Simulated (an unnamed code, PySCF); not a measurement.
C4H10O2Sb (SMILES CC[O][Sb+][O]CC), charge +1, singlet, at a GFN2-xTB geometry (all electrons, no relativity). Base run: CASSCF(2,4)/STO-3G (PySCF).

The PySCF input:
```python
from pyscf import gto, scf, mcscf
import numpy

mol = gto.M(
    atom='''
Sb   -0.17472342    1.06274521   -0.05311704
O    -1.32545397   -0.26170264    0.61521312
C    -1.29624570   -1.65724452    0.93302930
C    -2.29802133   -1.90321760    2.04644675
H    -1.58887350   -2.21119943    0.03444404
H    -0.28990341   -1.96296229    1.23637343
H    -3.28778897   -1.57359088    1.74432673
H    -2.33309012   -2.96698336    2.26529993
H    -2.00954720   -1.36511415    2.94489593
O     1.37824338    0.14614729   -0.57240060
C     1.83976249   -1.19839292   -0.73431903
C     2.71585553   -1.25004173   -1.97361689
H     2.43158775   -1.44532966    0.15370422
H     1.00072861   -1.89537622   -0.81637950
H     3.52858631   -0.53426058   -1.89193923
H     3.13461169   -2.24789057   -2.07166011
H     2.13416223   -1.01947494   -2.86183753
''',
    basis='sto-3g',
    charge=1,
    verbose=4,
)

mf = scf.RHF(mol)
mf.kernel()
mc = mcscf.CASSCF(mf, 4, 2)
mc.fix_spin_(ss=0.0)
mc.kernel()
occ = numpy.linalg.eigvalsh(mc.fcisolver.make_rdm1(mc.ci, mc.ncas, mc.nelecas))[::-1]
ss = mc.fcisolver.spin_square(mc.ci, mc.ncas, mc.nelecas)[0]
print('natural occupations', occ.round(4), ' <S^2>', round(ss, 4))
```

Programs used: unnamed code, PySCF; a row that names a program was run with it.

Each row names what was changed in the base input (with any setting that the change needs).

| change | ΔE vs base (kcal/mol) | natural occupations | <S^2> of the state | outcome |
|---|---|---|---|---|
| base | 0.000 | 1.84 0.16 0.00 0.00 | 0.00 | converged |
| start = MP2 natural orbitals | 0.000 | 1.84 0.16 0.00 0.00 | 0.00 | converged |
| code = unnamed | 0.018 | - | - | converged |
| orbitals = fixed (CASCI); correction = SC-NEVPT2 | -201.6 | 1.97 0.03 0.00 0.00 | 0.00 | converged |
| active space = 8 electrons, 8 orbitals | [?] | [?] | 0.00 | converged |
| correction = SC-NEVPT2 | -201.1 | 1.84 0.16 0.00 0.00 | 0.00 | converged |
| active space = 2 electrons, 3 orbitals | 0.497 | 1.84 0.16 0.00 | 0.00 | converged |
| code = unnamed; correction = SC-NEVPT2, all electrons | -201.1 | - | - | converged |
| solver = newton | 0.000 | 1.84 0.16 0.00 0.00 | 0.00 | converged |
| active space = 8 electrons, 7 orbitals | [?] | [?] | 0.00 | converged |
| active space = 6 electrons, 7 orbitals | - | - | - | not converged |

Problem. Some entries are withheld; supply them.

Solution. 
- active space = 8 electrons, 8 orbitals, ΔE vs base (kcal/mol): -48.96
- active space = 8 electrons, 8 orbitals, natural occupations: 1.96 1.95 1.95 1.90 0.15 0.06 0.03 0.00
- active space = 8 electrons, 7 orbitals, ΔE vs base (kcal/mol): -48.20
- active space = 8 electrons, 7 orbitals, natural occupations: 1.96 1.95 1.95 1.90 0.15 0.06 0.03

Active orbitals are taken around the Fermi level unless the row says otherwise; CASSCF can end in different local minima, and two programs can end on different orbitals. State-averaged rows give the lowest state.
